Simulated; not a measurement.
P, configuration [Ne] 3s2 3p3 (the NIST ground configuration).

Calculated with a radial shooting solver on a logarithmic mesh with Libxc functionals: scalar-relativistic Kohn-Sham, LDA (Slater exchange, VWN5 correlation), spin-polarised, spherical densities, point nucleus; open shells are filled with parallel spins first.

Energy parts (hartree):
part                      energy
total                 -340.85313
kinetic                341.62090
electron-nucleus      -814.17284
Hartree                153.62095
exchange-correlation   -21.92214

Orbitals (lengths in bohr, moments of r in powers of bohr):
orbital  occ.  eigenvalue (hartree)      <r^4>   <1/r>     <r>
1s up       1             -76.28147  0.0005462   14.60  0.1039
1s down     1             -76.26887  0.0005460   14.60  0.1039
2s up       1              -6.35364     0.1950   2.811  0.5223
2s down     1              -6.33910     0.1932   2.812  0.5218
2p up       3              -4.56812     0.1956   2.707  0.4867
2p down     3              -4.54996     0.1928   2.708  0.4860
3s up       1              -0.54304      29.27  0.7284   1.886
3s down     1              -0.45291      32.70  0.7216   1.915
3p up       3              -0.23096      80.12  0.5850   2.327
3p down     0              -0.15108      122.3  0.5538   2.499

The highest occupied level is 3p up at -6.285 eV. Spin moment in Bohr magnetons: 3. The density falls to 0.001 e/bohr^3 at r = 4.24 bohr. Summed over all electrons, <r^2> = 30.37 bohr^2, which gives a Langevin (diamagnetic) susceptibility term of -24.1 x 10^-6 cm^3/mol. For comparison, the ionisation energy in NIST's Atomic Spectra Database is 10.487 eV (measured). In exact Kohn-Sham theory the highest level is minus the ionisation energy, but local and semilocal functionals leave it too shallow, through self-interaction and a potential that decays too fast; potentials with the right tail come closer.

The run behind this took 0.12 s (wall time) on one thread (processor not recorded).
